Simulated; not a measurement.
Computed with an electronic-structure code on PBE0-D4/def2-TZVP structures; ΔE is electronic, products minus reactants. CCSD(T)/CBS is the MP2 limit (def2-TZVPP, def2-QZVPP) plus CCSD(T) − MP2 in def2-TZVPP, frozen cores. This one scheme is used for every species. DFT in def2-TZVPP. B3LYP here is the variant with VWN-RPA as its local correlation; programs differ in this. Each species was taken in one conformer, which may not be the lowest.

Consider the ligand exchange at the Si–C bond: `N[SiH2]C[SiH](N)Cl` + HCl → `N[SiH](Cl)Cl` + `C[SiH2]N`.

| level | ΔE (kJ/mol) | difference from CCSD(T)/CBS |
| --- | --- | --- |
| PBE-D4 | -69.1 | 4.0 |
| r2SCAN-D4 | -76.3 | -3.2 |
| B3LYP-D4 | -72.6 | 0.5 |
| ωB97X-V | -74.6 | -1.5 |
| ωB97M-V | -73.0 | 0.1 |
| B2PLYP | -83.1 | -10.0 |
| r2SCAN | -79.7 | -6.6 |
| B3LYP | -89.5 | -16.4 |
| MP2/def2-TZVPP | -72.0 | 1.1 |
| CCSD/def2-TZVPP | -72.8 | 0.3 |
| CCSD(T)/def2-TZVPP | -69.1 | 4.0 |
| HF/def2-QZVPP | -100.2 | -27.1 |
| MP2/def2-QZVPP | -74.7 | -1.6 |
| SCS-MP2/def2-QZVPP | -78.8 | -5.7 |
| HF/CBS(def2) | -100.3 | -27.2 |
| MP2/CBS(def2) | -76.1 | -3.0 |
| CCSD(T)/CBS | -73.1 | 0 |

Largest T1 diagnostic among the species: 0.010.

In def2-TZVPP, CCSD(T) changes the Hartree–Fock value by +29.9 kJ/mol (the triples alone add +3.7 kJ/mol) and MP2 changes it by +27.0 kJ/mol. The D4 term adds +16.9 kJ/mol with B3LYP and +9.9 kJ/mol with PBE0; it sums over pairs of atoms, weighted by their polarisabilities, and B3LYP, whose exchange is more repulsive, gets the larger term.

CCSD(T)/CBS has its own doubt, a few kJ/mol and more with outer-core shells, so smaller differences from it don't rank the levels.

Wall-clock times of runs on species here (2 to 10 atoms): CCSD(T)/def2-QZVPP single point, 0.95 s; PBE0-D4/def2-TZVP vibrational analysis (3 runs), 1.5 to 96 s each. They ran on 2 threads of AMD EPYC 7R13 (where recorded). Some hosts were shared with other jobs. The program was a development build.
